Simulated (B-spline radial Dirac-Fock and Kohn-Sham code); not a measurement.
Rf: input and output of one calculation

ΔSCF core binding energies without Breit or QED terms, calculated with an atomic code on a B-spline grid.

Input (task.json):

```json
{"items": [{"Z": 104, "q": 0, "cfg": [[1, 0, 2], [2, 0, 2], [2, 1, 6], [3, 0, 2], [3, 1, 6], [3, 2, 10], [4, 0, 2], [4, 1, 6], [4, 2, 10], [4, 3, 14], [5, 0, 2], [5, 1, 6], [5, 2, 10], [5, 3, 14], [6, 0, 2], [6, 1, 6], [6, 2, 2], [7, 0, 2]], "A": 267, "rrms": 5.9532, "do": "settings", "holes": ["K", "L3", "M5"],
  "settings": [{"rel": "nr", "method": "hf", "nuc": "fermi", "radius_factor": 1.0, "rmax": 45.0, "h": 0.3, "order": 8, "points": 10, "c_factor": 1.0, "maxit": 60, "damp": 0.5, "ndamp": 3, "tol": 1e-08}]}]}
```

Command: `python xray2_run.py task.json out`

Ground-state iterations:

```
iter   energy (Ha)        error
   1   -34332.55894329  4.81e+00
   2   -34333.89095980  4.65e-01
   3   -34336.58411755  6.06e-02
   4   -34336.59435815  1.90e-02
   5   -34336.59602129  5.28e-03
   6   -34336.59614599  4.44e-04
   7   -34336.59615875  1.43e-04
   8   -34336.59615984  2.67e-05
   9   -34336.59615989  1.67e-05
  10   -34336.59615991  4.08e-06
  11   -34336.59615991  5.17e-07
```

The ground state converged in 11 iterations, with total energy -34336.59616 Ha, virial ratio 2.00000 and highest orbital energy -5.25 eV. ΔSCF binding energies: K (1s) 130268.7 eV, L3 (2p3/2) 22620.9 eV, M5 (3d5/2) 5186.1 eV.
